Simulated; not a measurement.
The americium ion Am20+, 75 electrons, occupied as [Xe] 4f14 5d7 (the NIST ground configuration).

All-electron calculation, scalar-relativistic Kohn-Sham, PBE, spin-unpolarised, spherical densities, point nucleus. Program: a radial shooting solver on a logarithmic mesh with Libxc functionals.

Energy parts (eV):
total: -823339.14
kinetic: 984711.28
electron-nucleus: -2066161.81
Hartree: 271266.44
exchange-correlation: -13155.05

Orbitals (lengths in bohr, moments of r in powers of bohr):
\begin{tabular}{lrrrr}
orbital & occ. & eigenvalue (eV) & <1/r> & <r^2> \\ \hline
1s & 2 & -126101.8 & 130.7 & 0.0002380 \\
2s & 2 & -24225.67 & 30.79 & 0.003543 \\
2p & 6 & -19947.73 & 25.17 & 0.003231 \\
3s & 2 & -6503.259 & 11.31 & 0.02270 \\
3p & 6 & -5325.672 & 9.742 & 0.02469 \\
3d & 10 & -4360.736 & 9.003 & 0.02061 \\
4s & 2 & -2002.738 & 4.954 & 0.1037 \\
4p & 6 & -1617.773 & 4.319 & 0.1219 \\
4d & 10 & -1250.223 & 3.906 & 0.1319 \\
4f & 14 & -868.0063 & 3.576 & 0.1270 \\
5s & 2 & -762.5225 & 2.318 & 0.4150 \\
5p & 6 & -635.2114 & 2.028 & 0.5104 \\
5d & 7 & -503.4651 & 1.776 & 0.6320 \\
\end{tabular}

The highest occupied level is 5d at -503.47 eV. Summed over all electrons, <r^2> = 12.78 bohr^2, which gives a Langevin (diamagnetic) susceptibility term of -10.1 x 10^-6 cm^3/mol. The density falls to 0.001 e/bohr^3 at r = 1.75 bohr. For comparison, the ionisation energy in NIST's Atomic Spectra Database is 511 eV (theoretical). In exact Kohn-Sham theory the highest level is minus the ionisation energy; the functional's error, spin-orbit coupling or QED terms that a run lacks, the filling of open shells and the uncertainty of a tabulated value can all part the two.

Beside tabulated values, note that spin-unpolarised runs miss the spin-polarisation part of the exchange energy of open shells, and scalar-relativistic runs lack spin-orbit coupling.

Time and hardware: the run behind this took 0.23 s (wall time) on one thread (processor not recorded).
